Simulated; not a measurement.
The numbers below are computed, except where a source is named.
The oganesson ion Og9+ is in [Rn] 5f14 6d9. Level of theory: scalar-relativistic Kohn-Sham, r2SCAN, spin-polarised, spherical densities, finite nucleus; meta-GGA in the generalised Kohn-Sham scheme; Fermi nuclear charge, rms radius of each element as measured or else 0.836 A^(1/3) + 0.57 fm (a radial shooting solver on a logarithmic mesh with Libxc functionals). Open shells are filled with parallel spins first. One electron is removed from 6s, 5f, 6p, 6d in turn, with full relaxation. Which removal costs least, and what does each cost?

Answer. 6d 154.63 eV; 6p 236.92 eV; 5f 286.88 eV; 6s 350.01 eV. The 6d electron leaves first.

Run times: 5 timed runs behind this needed 0.41 s of wall time each, on one thread (processor not recorded).
